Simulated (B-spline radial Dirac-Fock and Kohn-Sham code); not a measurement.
X-ray form factors of mendelevium in several charge states

Model: relativistic Hartree-Fock (Dirac-Fock) wave functions, averaged over the configuration. Program: a radial atomic solver.

Configurations: Md⁵⁰⁺ [Kr] 4d10 4f5; Md⁵²⁺ [Kr] 4d10 4f3; Md⁵⁷⁺ [Kr] 4d8; Md⁵⁸⁺ [Kr] 4d7; Md⁵⁹⁺ [Kr] 4d6. The first column is f₀ of Md⁵⁰⁺, the others are differences from it.

```
s (Å⁻¹)   Md⁵⁰⁺  Δ Md⁵²⁺  Δ Md⁵⁷⁺  Δ Md⁵⁸⁺  Δ Md⁵⁹⁺
      0  51.000   -2.000   -7.000   -8.000   -9.000
   0.05  50.956   -1.996   -6.987   -7.986   -8.984
    0.1  50.824   -1.985   -6.950   -7.943   -8.935
   0.15  50.606   -1.967   -6.887   -7.871   -8.855
    0.2  50.303   -1.942   -6.801   -7.772   -8.744
   0.25  49.917   -1.909   -6.691   -7.647   -8.603
    0.3  49.451   -1.871   -6.560   -7.496   -8.434
   0.35  48.910   -1.826   -6.407   -7.321   -8.238
    0.4  48.295   -1.776   -6.235   -7.124   -8.016
   0.45  47.613   -1.720   -6.045   -6.907   -7.771
    0.5  46.869   -1.660   -5.838   -6.671   -7.506
    0.6  45.211   -1.528   -5.385   -6.151   -6.922
    0.7  43.368   -1.384   -4.889   -5.584   -6.283
    0.8  41.387   -1.234   -4.368   -4.987   -5.611
    0.9  39.315   -1.081   -3.837   -4.378   -4.925
      1  37.198   -0.931   -3.311   -3.774   -4.244
    1.1  35.080   -0.786   -2.802   -3.190   -3.586
    1.2  32.999   -0.650   -2.321   -2.638   -2.963
    1.4  29.073   -0.412   -1.475   -1.668   -1.868
    1.6  25.604   -0.226   -0.812   -0.909   -1.012
```

Values without a named source are computed, but for edge energies of neutral atoms, which are taken from tables.
